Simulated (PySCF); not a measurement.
**Levels of Rn⁸¹⁺ from EOM-EA-GCCSD**

Reference: closed-shell Rn⁸²⁺, [He] 2s2; one electron is added. Calculated with PySCF 2.14, two-component X2C-1e with screened spin-orbit coupling, an uncontracted even-tempered set (16 s from 19 bohr⁻², ratio 2.6; 14 p from 25 bohr⁻², ratio 2.6; 7 d from 25 bohr⁻², ratio 2.8; 4 f from 480 bohr⁻², ratio 2.8); frozen nothing; the 32 highest virtual spinors dropped; of the others 54 kept and the rest restored at second order. No Breit or QED terms. Binding energies in eV.

| level | Koopmans |
| --- | --- |
| 2p1/2 | 26861.7 |
| 2p3/2 | 23893.9 |

(1) How does correlation move these levels?

For comparison, the ionisation energy of Rn⁸¹⁺ is 26830 ± 160 eV (theoretical estimate listed by NIST; NIST Atomic Spectra Database, ionization energies).

Only part of the computed levels is shown.

Results:

(1) 2p1/2: second order 26860.1, EOM-CCSD 26855.6; 2p3/2: second order 23895.2, EOM-CCSD 23895.1.
